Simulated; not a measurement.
Program: an electronic-structure code. Geometries: PBE0-D4/def2-TZVP. ΔE: electronic, gas phase. CCSD(T)/CBS is the MP2 limit (def2-TZVPP, def2-QZVPP) plus CCSD(T) − MP2 in def2-TZVPP, frozen cores. Functionals use def2-TZVPP. B3LYP here is the variant with VWN-RPA as its local correlation; programs differ in this. For Ge outer-core shells are correlated without core-valence functions, which leaves a few kJ/mol of doubt a bond. Scalar relativity is left out up to krypton.

`[F][GeH]1[CH2][B]1[SiH3]` + `CC1BO1` → `CC1([SiH3])BO1` + `[F][GeH]1[BH][CH2]1`  (formal exchange of groups at the Si–B bond)

```json
{"level": "PBE-D4", "ΔE (kcal/mol)": "4.1", "difference from CCSD(T)/CBS": "1.2"}
{"level": "r2SCAN-D4", "ΔE (kcal/mol)": "3.1", "difference from CCSD(T)/CBS": "0.2"}
{"level": "PBE0-D4", "ΔE (kcal/mol)": "4.2", "difference from CCSD(T)/CBS": "1.3"}
{"level": "B3LYP-D4", "ΔE (kcal/mol)": "2.6", "difference from CCSD(T)/CBS": "-0.3"}
{"level": "ωB97M-V", "ΔE (kcal/mol)": "1.9", "difference from CCSD(T)/CBS": "-1.0"}
{"level": "B2PLYP", "ΔE (kcal/mol)": "2.8", "difference from CCSD(T)/CBS": "-0.1"}
{"level": "PBE0", "ΔE (kcal/mol)": "4.4", "difference from CCSD(T)/CBS": "1.5"}
{"level": "B3LYP", "ΔE (kcal/mol)": "3.1", "difference from CCSD(T)/CBS": "0.2"}
{"level": "HF/def2-TZVPP", "ΔE (kcal/mol)": "2.7", "difference from CCSD(T)/CBS": "-0.2"}
{"level": "MP2/def2-TZVPP", "ΔE (kcal/mol)": "2.5", "difference from CCSD(T)/CBS": "-0.4"}
{"level": "CCSD(T)/def2-TZVPP", "ΔE (kcal/mol)": "3.2", "difference from CCSD(T)/CBS": "0.3"}
{"level": "HF/def2-QZVPP", "ΔE (kcal/mol)": "2.6", "difference from CCSD(T)/CBS": "-0.3"}
{"level": "MP2/def2-QZVPP", "ΔE (kcal/mol)": "2.3", "difference from CCSD(T)/CBS": "-0.6"}
{"level": "SCS-MP2/def2-QZVPP", "ΔE (kcal/mol)": "2.2", "difference from CCSD(T)/CBS": "-0.7"}
{"level": "MP2/CBS(def2)", "ΔE (kcal/mol)": "2.2", "difference from CCSD(T)/CBS": "-0.7"}
{"level": "CCSD/CBS(def2)", "ΔE (kcal/mol)": "2.9", "difference from CCSD(T)/CBS": "0.0"}
{"level": "CCSD(T)/CBS", "ΔE (kcal/mol)": "2.9", "difference from CCSD(T)/CBS": "0"}
```

Largest T1 diagnostic among the species: 0.015.

CCSD(T)/CBS has its own doubt, a few kJ/mol and more with outer-core shells, so smaller differences from it don't rank the levels.

Wall-clock times of runs on species here (8 to 12 atoms): PBE-D4/def2-TZVPP single point (4 runs), 1 to 3.3 s each; B3LYP-D4/def2-TZVPP single point (4 runs), 1.8 to 7 s each; B97M-V/def2-TZVPP single point (3 runs), 7.5 to 13 s each; wB97M-V/def2-TZVPP single point (4 runs), 3.6 to 16 s each; PBE0-D4/def2-TZVP relaxation (4 runs), 12 to 46 s each; PBE0-D4/def2-TZVP vibrational analysis (3 runs), 78 s to 3.6 min each. They ran on 2 to 4 threads of various AMD EPYC and Arm Neoverse processors. The hosts were shared, so the times are rough. The program was a development build.
